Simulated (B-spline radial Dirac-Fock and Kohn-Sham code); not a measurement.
**Auger decay of the N2 hole in No²⁺**

System: the No²⁺ ion in the configuration [Rn] 5f14, inside a Watson sphere of charge -2 and radius 2.4 Å (a model of the Madelung potential; inside it an electron's potential energy is raised by 12.0 eV).

Input of the calculation (task.json; shells as n, l, electrons):

```json
{"items": [{
  "Z": 102,
  "q": 2,
  "cfg": [[1, 0, 2], [2, 0, 2], [2, 1, 6], [3, 0, 2], [3, 1, 6], [3, 2, 10], [4, 0, 2], [4, 1, 6], [4, 2, 10], [4, 3, 14], [5, 0, 2], [5, 1, 6], [5, 2, 10], [5, 3, 14], [6, 0, 2], [6, 1, 6]],
  "A": 259,
  "rrms": 5.8989,
  "watson": [-2, 2.4],
  "do": ["binding", "quiet", "decay"],
  "holes": ["K", "L1", "L2", "L3", "M1", "M2", "M3", "M4", "M5", "N1", "N2", "N3", "N4", "N5", "N6", "N7"]
}]}
```

Launch: `python xray_run.py task.json out`

Level of theory: independent-particle rates on relativistic LDA orbitals of the hole state (multipoles up to L = 3, Coulomb Auger matrix elements, transition energies from Dirac-Fock); a radial atomic solver. Kinetic energies are configuration averages from the vacuum level; the two-hole energies are estimated from single-hole states.

```tsv
transition	kinetic energy (eV)	width (meV)	share (%)
N2-N4N6	56.31	550	4.3
N2-N4N7	72.72	2010	15.9
N2-N5N6	127.2	1170	9.2
N2-N4O1	218.7	732	5.8
N2-N4O2	307.7	616	4.8
N2-N5O2	381.2	505	4.0
N2-N4O3	418.3	614	4.8
N2-N4O5	566.0	412	3.2
N2-N6O2	810.5	434	3.4
N2-N7O2	830.4	653	5.1
```

Coster-Kronig rates are the weakest part of this model and often come out 1.5 to 2.5 times too large. Super-Coster-Kronig decay this fast strains the one-particle picture, and such widths tend to come out too large. The listed channels hold 61 % of the non-radiative rate. Summed by principal shells, of 12.7 eV in all: NNO 55.3 %, NNN 34.0 %, NNP 5.3 %, NOO 4.8 %, NOP 0.7 %.
